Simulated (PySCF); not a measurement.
Static polarisabilities and like-pair C6 coefficients by linear response at PBE0/def2-SVPD (PySCF, frozen core in the response, non-relativistic, gas phase), PBE0-D3(BJ)/def2-SVP geometries, one conformer each; atomic units unless stated. Spin–orbit coupling is left out although an atom past zinc is present.

```tsv
label	species	α	C6
P	`CCC/C=C/C[AsH2]`	111.9	4543
Q	`C=C(C[AsH2])CCC`	107.6	4347
R	`[Cl][Sc]`	117.7	1501
S	`C1(CC1)C[As](C)C`	104.9	4218
T	`C[C@@H](C[AsH2])C1CC1`	103.9	4203
U	`C=CCC(C)(C)[AsH2]`	107.7	4352
```

**Question.** Estimate the unlike-pair coefficients by the rule C6(AB) = 2·C6(AA)·C6(BB) / [C6(AA)·αB/αA + C6(BB)·αA/αB], and compare with the geometric mean, for PS, PU, QR, QT, RS, RU, ST and SU.

**Answer.** 
| pair | combination rule | geometric mean | ratio |
| --- | --- | --- | --- |
| PS | 4376 | 4377 | 1.000 |
| PU | 4446 | 4446 | 1.000 |
| QR | 2130 | 2554 | 0.834 |
| QT | 4273 | 4274 | 1.000 |
| RS | 2085 | 2516 | 0.829 |
| RU | 2131 | 2556 | 0.834 |
| ST | 4210 | 4210 | 1.000 |
| SU | 4284 | 4284 | 1.000 |

The rule is exact for one-pole polarisabilities and never exceeds the geometric mean; the two meet where both partners have the same effective excitation energy. These unlike-pair values are estimates, not computed integrals.

Time and hardware: 6 timed runs behind this (TDDFT PBE0/def2-SVPD; inputs of 2 to 20 atoms) needed 1.5 s to 7.4 min of wall time each (median 3.9 min), on one thread of Arm Neoverse N1 or Arm Neoverse V2 (where recorded). Some hosts were shared with other jobs, which can slow a run.
